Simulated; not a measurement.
The astatine ion At2+ inside a hard spherical wall (all orbitals vanish at R), configuration held at [Hg] 6p3 and not refilled when levels cross. Calculated with a radial shooting solver on a logarithmic mesh with Libxc functionals: scalar-relativistic Kohn-Sham, PBE, spin-polarised, spherical densities, finite nucleus; open shells are filled with parallel spins first (spin-orbit coupling, left out, can overturn this in heavy ions); Fermi nuclear charge, rms radius 5.5391 fm. Eigenvalues in eV for spin up, with the zero of energy where the potential of the charges vanishes at infinity; a dash marks a level that is unbound or too diffuse for the functional's potential to be trusted. A positive occupied level is held by the wall or, in an anion where self-interaction has pushed it up, behind a barrier. The pressure on the wall is -dE/dV.

R (bohr),E (hartree),kinetic (hartree),e(5p),e(5d),e(6s),e(6p),"e(7s, empty)","e(6d, empty)",pressure (GPa)
free,-22858.9295,26096.324,-135.93,-58.729,-38.037,-24.017,-11.511,-10.695,0
20,-22858.9295,26096.324,-135.93,-58.729,-38.037,-24.017,-11.511,-10.695,< 0.0001
15,-22858.9295,26096.324,-135.93,-58.729,-38.037,-24.017,-11.511,-10.695,< 0.0001
10,-22858.9295,26096.324,-135.93,-58.729,-38.037,-24.017,-11.494,-10.689,< 0.0001
7,-22858.9291,26096.331,-135.91,-58.709,-38.020,-23.999,-10.820,-10.413,0.0484
2,-22843.4750,26162.660,-91.047,-13.706,37.190,77.181,266.47,137.86,23300
1.5,-22795.9745,26331.022,-23.888,66.316,214.42,285.68,686.35,377.64,201000

Run times: 7 timed runs behind this took 0.28 to 0.36 s of wall time each (median 0.3 s), on one thread (processor not recorded).
